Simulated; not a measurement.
A set of 12 reactions (hydrolysis), with CCSD(T)/CBS values in kJ/mol:

| reaction | ΔE |
| --- | --- |
| `[CH3][Nb]([NH2])(=[O])[OH]` + H₂O → `[NH2][Nb](=[O])([OH])[OH]` + CH₄ | -119.7 |
| `CO[SiH](N)N` + H₂O → `N[SiH](N)O` + CH₃OH | 2.9 |
| `[NH2][Cd][F]` + H₂O → `[NH2][Cd][OH]` + H–F | 32.5 |
| `FC(Cl)Cl` + H₂O → `OC(Cl)Cl` + H–F | -20.4 |
| `C/N=C(/F)Cl` + H₂O → `C/N=C(/O)F` + HCl | -30.5 |
| `OC[SiH](F)F` + H₂O → `O[SiH](F)F` + CH₃OH | -134.6 |
| `C[CH](C)[Mg][Cl]` + H₂O → `[OH][Mg][Cl]` + `CCC` | -155.9 |
| `C=C(C)C(C)=O` + H₂O → `C=C(C)C(=O)O` + CH₄ | -38.9 |
| `C[SiH2][S][SbH2]` + H₂O → `C[SiH2]O` + `[SH][SbH2]` | -19.1 |
| `NB(F)[CH2][GeH3]` + H₂O → `NB(O)F` + `[CH3][GeH3]` | -94.1 |
| `[F][GeH2][GeH3]` + H₂O → `[OH][GeH3]` + `[F][GeH3]` | 13.5 |
| `CN[Si](O)(F)Cl` + H₂O → `O[Si](O)(F)Cl` + CH₃NH₂ | -35.2 |

Calculated with an electronic-structure code (gas phase, PBE0-D4/def2-TZVP geometries, no zero-point term in ΔE). CCSD(T)/CBS is the MP2 limit (def2-TZVPP, def2-QZVPP) plus CCSD(T) − MP2 in def2-TZVPP, frozen cores. This one scheme is used for every species. Double bonds are as drawn, so ΔE can hold a change between cis and trans. Functionals use def2-TZVPP. B3LYP here is the variant with VWN-RPA as its local correlation; programs differ in this. Elements past krypton have def2 core potentials. For Cd, Ge, Mg, Nb, Sb outer-core shells are correlated without core-valence functions, which leaves a few kJ/mol of doubt a bond. Scalar relativity is left out up to krypton. Each species was taken in one conformer, which may not be the lowest.

Task: Give the mean, mean absolute and largest difference (level minus CCSD(T)/CBS, kJ/mol) for: PBE-D4, r2SCAN-D4, PBE0-D4, B3LYP-D4, ωB97X-V, B2PLYP, PBE, B3LYP, MP2/def2-TZVPP, CCSD(T)/def2-TZVPP, HF/def2-QZVPP, MP2/def2-QZVPP, HF/CBS(def2), MP2/CBS(def2). (An estimate is asked.)

Result: The calculation gave: 
```json
{"level": "PBE-D4", "mean": "1.9", "mean absolute": "5.9", "largest": "-15.4"}
{"level": "r2SCAN-D4", "mean": "-5.1", "mean absolute": "6.5", "largest": "-18.9"}
{"level": "PBE0-D4", "mean": "-0.1", "mean absolute": "4.3", "largest": "-12.4"}
{"level": "B3LYP-D4", "mean": "-3.5", "mean absolute": "4.9", "largest": "-13.1"}
{"level": "ωB97X-V", "mean": "-5.1", "mean absolute": "7.2", "largest": "-14.7"}
{"level": "B2PLYP", "mean": "-7.2", "mean absolute": "8.1", "largest": "-13.7"}
{"level": "PBE", "mean": "-1.0", "mean absolute": "6.2", "largest": "-18.4"}
{"level": "B3LYP", "mean": "-8.2", "mean absolute": "10.3", "largest": "-19.3"}
{"level": "MP2/def2-TZVPP", "mean": "-3.3", "mean absolute": "3.4", "largest": "-9.5"}
{"level": "CCSD(T)/def2-TZVPP", "mean": "-3.1", "mean absolute": "3.5", "largest": "-7.0"}
{"level": "HF/def2-QZVPP", "mean": "-16.5", "mean absolute": "20.9", "largest": "-30.1"}
{"level": "MP2/def2-QZVPP", "mean": "-1.6", "mean absolute": "2.9", "largest": "-7.1"}
{"level": "HF/CBS(def2)", "mean": "-16.5", "mean absolute": "21.0", "largest": "-29.9"}
{"level": "MP2/CBS(def2)", "mean": "-0.3", "mean absolute": "3.3", "largest": "6.3"}
```

The largest T1 diagnostic in the set is 0.022, for `[NH2][Nb](=[O])([OH])[OH]` (customary mark 0.02).

CCSD(T)/CBS is a level of theory with its own doubt, and the functionals carry their triple-zeta basis error, so these figures describe this set and don't rank the functionals.

Wall-clock times of runs on species here (2 to 14 atoms): PBE-D4/def2-TZVPP single point (34 runs), 0.2 to 14 s each on 2 to 4 threads, plus one NVIDIA H100 GPU for one of the runs; B3LYP-D4/def2-TZVPP single point (34 runs), 0.25 to 16 s each on 2 to 4 threads, plus one NVIDIA H100 GPU for one of the runs; wB97X-V/def2-TZVPP single point (34 runs), 0.4 to 18 s each on 2 to 4 threads, plus one NVIDIA H100 GPU for one of the runs; CCSD(T)/def2-QZVPP single point (11 runs), 0.75 to 87 s each on 2 to 4 threads, plus one NVIDIA H100 GPU for 4 of the runs; PBE0-D4/def2-TZVP relaxation (34 runs), 0.65 s to 3.2 min each on 2 to 4 threads, plus one NVIDIA H100 GPU for 3 of the runs; PBE0-D4/def2-TZVP vibrational analysis (25 runs), 0.8 s to 3.1 min each on 2 to 4 threads. They ran on various AMD EPYC, Arm Neoverse and Intel Xeon processors (where recorded). Some hosts and some GPUs were shared, so the times are rough. The program was a development build.
